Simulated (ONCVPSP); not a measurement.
## What one change does to a pseudopotential (Pu (Z = 94), ONCV)

ONCVPSP 4.0.1 input, shortened (lines: element, Z, core and valence counts, functional; n l f; lmax; l rc ep ncon nbas qcut; lloc lpopt rc5 dvloc0; l nproj debl; icmod fcfact rcfact), PBE, scalar-relativistic:

```
  Pu 94.00   13    5        4      upf
    1    0    2.00
    2    0    2.00
    2    1    6.00
    3    0    2.00
    3    1    6.00
    3    2   10.00
    4    0    2.00
    4    1    6.00
    4    2   10.00
    4    3   14.00
    5    0    2.00
    5    1    6.00
    5    2   10.00
    5    3    6.00
    6    0    2.00
    6    1    6.00
    7    0    1.00
    7    1    1.00
    3
    0    2.25    0.00    3    8    5.40
    1    2.35    0.00    3    7    4.60
    2    2.20    0.10    3    7    4.90
    3    1.10    0.00    4    9    9.20
    4    5    0.80    0.00
    0    2    3.20
    1    2    2.50
    2    2    2.00
    3    2    1.80
    1    0.45    0.00
```

In the d channel the program set the typed energies aside and used 0.050, 2.050 Ha.

All-electron outer shells of the reference configuration (PBE, scalar-relativistic, ld1.x):

```json
{"shell": "5d", "level (eV)": "-107.46", "outermost node (bohr)": "0.41", "outermost maximum (bohr)": "0.76"}
{"shell": "6s", "level (eV)": "-50.58", "outermost node (bohr)": "0.75", "outermost maximum (bohr)": "1.29"}
{"shell": "6p", "level (eV)": "-23.94", "outermost node (bohr)": "0.85", "outermost maximum (bohr)": "1.56"}
{"shell": "7s", "level (eV)": "-4.79", "outermost node (bohr)": "1.69", "outermost maximum (bohr)": "3.43"}
{"shell": "5f", "level (eV)": "-3.48", "outermost node (bohr)": "0.42", "outermost maximum (bohr)": "0.99"}
{"shell": "7p", "level (eV)": "-1.67", "outermost node (bohr)": "2.17", "outermost maximum (bohr)": "5.05"}
```

Change: s: rc 3.06.

Cutoffs: the cutoffs (Ha) at which the residual kinetic energy of the hardest occupied pseudo-wave falls to 1 and 0.1 mHa per electron; they do not see the model core or the augmentation charge, which bear on the density cutoff. Errors are all-electron minus pseudo energies relative to the spin-unpolarised reference configuration.

What does the change do?

The potential gets neither clearly harder nor softer (244 Ha and 290 Ha → 244 Ha and 290 Ha); both files keep a bound ghost (d, p, s); the lowest positive-energy flag moves from s at 17.4 eV to none; of the 3 tests that both files solve, the error grows in 1 and shrinks in 0 by more than 15 % and 0.3 meV (median size 2.5 → 2.4 meV).

| quantity | base | changed |
| --- | --- | --- |
| cutoff, loose | 244 Ha | 244 Ha |
| cutoff, tight | 290 Ha | 290 Ha |
| loose cutoff by channel | s 10.0 Ha, p 5.2 Ha, f 244 Ha | s 5.9 Ha, p 5.2 Ha, f 244 Ha |
| bound ghosts | s, p, d | s, p, d |
| GHOST(+) flags under 300 eV | s at 17.4 eV | none |
| tests with a reliable result | 3 of 4 | 3 of 4 |
| error for 5f6 6s2 6p6 7s2 7p0, meV [ΔE -3.01 eV] | +1.7 | +2.0 |
| error for 5f6 6s2 6p6 7s1 7p0, meV [ΔE 3.32 eV] | -2.5 | -2.4 |
| error for 5f6 6s2 6p6 7s0 7p0, meV [ΔE 15.04 eV] | -10 | -11 |
| p: phases at 2.38 bohr within 0.05 rad from the reference energy up to (Ha; the scan ends near 5) | 1.5 | 1.5 |
| d: phases at 2.23 bohr within 0.05 rad from the reference energy up to (Ha; the scan ends near 5) | 3.7 | 3.7 |
| f: phases at 1.12 bohr within 0.05 rad from the reference energy up to (Ha; the scan ends near 5) | to the end of the scan | to the end of the scan |
| rms error of d²Exc/dni dnj with the model core, mHa | 0.99 | 1.44 |

 A true bound ghost makes a file unfit for plane-wave use even where its test errors are small: the radial tests pick states by their node count and pass the ghost by.

The phases are scanned on a grid, which can step over a narrow ghost, so a range of agreement may be shorter than given.

Of two timed runs behind this, the shorter took 7.3 s of wall time and the longer 8.4 s, on one thread (processor not recorded).
